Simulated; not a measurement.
The structure below was handed to an optimiser as a first guess. Isotetrasilane (intended: SMILES [SiH3][SiH]([SiH3])[SiH3]), torsions set: Si1-Si2-Si3-H9 = 120 deg, Si1-Si2-Si4-H12 = 180 deg.

```xyz
14

Si    -0.0009     2.0900    -0.7579
Si     0.0486     0.1562     0.5384
Si     1.9199    -1.1542     0.0888
Si    -1.9494    -1.0277     0.4197
H      1.2177     2.8956    -0.6594
H     -0.1558     1.7471    -2.1742
H     -1.1106     2.9882    -0.4283
H      0.1865     0.6045     1.9462
H      2.7792    -1.3633     1.2570
H      2.7575    -0.5130    -0.9283
H      1.5950    -2.4866    -0.4260
H     -1.9564    -2.2523     1.2233
H     -3.1098    -0.2486     0.8616
H     -2.2219    -1.4363    -0.9609
```
Charge 0, spin multiplicity 1.

**Question.** Describe the outcome of relaxing it with PBE0/def2-TZVP, restricted.

**Answer.** After 28 energy evaluations the energy has fallen by 0.143 eV and the intended bonds are there. The end point (C3v): minimum. The set torsions now read 179, -179°.

Final geometry:
```xyz
14

Si    -0.0763     2.0230    -0.9134
Si     0.0898     0.2392     0.5939
Si     1.9179    -1.1180     0.0482
Si    -1.8844    -1.0193     0.5806
H      1.1666     2.8408    -0.8984
H     -0.2808     1.4966    -2.2900
H     -1.2274     2.8991    -0.5652
H      0.2960     0.7903     1.9663
H      2.0384    -2.2475     1.0093
H      3.1817    -0.3328     0.0747
H      1.7354    -1.6763    -1.3188
H     -1.7946    -2.1470     1.5470
H     -3.0509    -0.1707     0.9455
H     -2.1118    -1.5778    -0.7797
```

Bonds are judged by distance (1.2 times the sum of covalent radii, 1.32 for bridging hydrogen, 1.5 where pieces are held stiffly; atoms across a flat four-ring of two O, N, S or halogen bridges, and doubly bridged s-block atoms, are not joined).
